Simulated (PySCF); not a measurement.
C4H9AlO, SMILES C([CH2][Al]([OH])[CH3])=C.

Geometry optimised at PBE0-D3(BJ)/def2-SVP. Other conformers were not sampled.

Two levels are set side by side: PBE/def2-TZVP (PySCF) and HF/def2-TZVP (PySCF). Same geometry, gas phase. Differences are taken from unrounded values.

```csv
quantity,HF,PBE,PBE minus HF
orbital gap (eV),11.63,4.32,-7.31
highest occupied level (eV),-8.95,-5.57,3.39
lowest empty level (eV),2.68,-1.25,-3.92
dipole moment (D),1.00,0.90,-0.09
mean polarisability (bohr³),71.5,79.9,8.4
```

Without exact exchange PBE keeps part of each electron's self-repulsion, which lifts occupied levels and narrows the gap. Loosely held outer electrons make PBE densities more polarisable. Differences between two approximate levels are no errors against the true value.

Rough cost on one machine, each run with all the roots and properties that it gave: HF against PBE about 1/3.
